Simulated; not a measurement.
Consider the cleavage of the Sn–Si bond: `[CH3][SnH2][SiH3]` + `N=C=O` → `[CH3][SnH2][N]=C=O` + SiH₄.

Program: an electronic-structure code. Geometries: PBE0-D4/def2-TZVP. ΔE: electronic, gas phase. CCSD(T)/CBS adds triple-zeta CCSD(T) − MP2 to the extrapolated MP2 energy (def2 sets, frozen cores). This one scheme is used for every species. Functionals use def2-TZVPP. def2 core potentials past Kr. For Sn outer-core shells are correlated without core-valence functions, which leaves a few kJ/mol of doubt a bond. Each species was taken in one conformer, which may not be the lowest.

`[CH3][SnH2][SiH3]`:

Cartesian coordinates in Å:
```
C 1.545 0.695 0.952
Sn 0.286 0.459 -0.769
Si -1.713 -1.056 -0.237
H 2.390 1.338 0.705
H 0.979 1.146 1.767
H 1.920 -0.277 1.273
H -0.262 2.001 -1.275
H 1.208 -0.209 -2.049
H -2.520 -0.475 0.870
H -2.593 -1.221 -1.425
H -1.239 -2.401 0.189
```

`N=C=O`:

Cartesian coordinates in Å:
```
N -0.268 0.712 -0.088
C 0.331 -0.336 -0.139
O 0.986 -1.283 -0.286
H -1.049 0.907 0.513
```

`[CH3][SnH2][N]=C=O`:

```xyz
10

C    -1.133   -0.077    1.430
Sn    0.590    0.485    0.326
N     0.167   -0.085   -1.576
C     0.691   -0.572   -2.538
O     1.142   -1.045   -3.508
H    -1.262   -1.157    1.375
H    -2.008    0.411    1.001
H    -1.031    0.221    2.474
H     0.834    2.169    0.240
H     2.010   -0.349    0.774
```

SiH₄:

```xyz
5

Si    0.000    0.000    0.000
H     0.544   -1.345    0.316
H     0.389    0.954    1.068
H    -1.481   -0.072   -0.084
H     0.547    0.462   -1.300
```

```json
{"level": "LDA (SPW92)", "ΔE (kJ/mol)": "-4.6"}
{"level": "PBE0-D4", "ΔE (kJ/mol)": "-16.6"}
```

(1) What does CCSD(T)/CBS give? (Best estimate.)

Largest T1 diagnostic among the species: 0.018.

Results:

(1) The calculation gave: -31.5 kJ/mol. The listed levels differ from it by 26.9, 14.9 kJ/mol.

In def2-TZVPP, CCSD(T) changes the Hartree–Fock value by +21.3 kJ/mol (the triples alone add +1.9 kJ/mol) and MP2 changes it by +17.7 kJ/mol. From PBE to PBE0 (25 % exact exchange), in def2-TZVPP and without D4, ΔE moves by −5.9 kJ/mol.

CCSD(T)/CBS has its own doubt, a few kJ/mol and more with outer-core shells, so smaller differences from it don't rank the levels.

Wall-clock times of runs on species here (4 to 11 atoms): PBE0-D4/def2-TZVPP single point (4 runs), 0.45 to 4 s each on 2 to 4 threads; CCSD(T)/def2-TZVPP single point (4 runs), 1 s to 2.1 min each on 2 to 4 threads, plus one NVIDIA H100 GPU for one of the runs; PBE0-D4/def2-TZVP relaxation (4 runs), 2 to 71 s each on 2 to 4 threads, plus one NVIDIA H100 GPU for one of the runs; PBE0-D4/def2-TZVP vibrational analysis (4 runs), 9 s to 2 min each on 2 to 4 threads, plus one NVIDIA H100 GPU for one of the runs. The processor was AMD EPYC 7R13 (where recorded). Some hosts and some GPUs were shared, and the program was a development build.
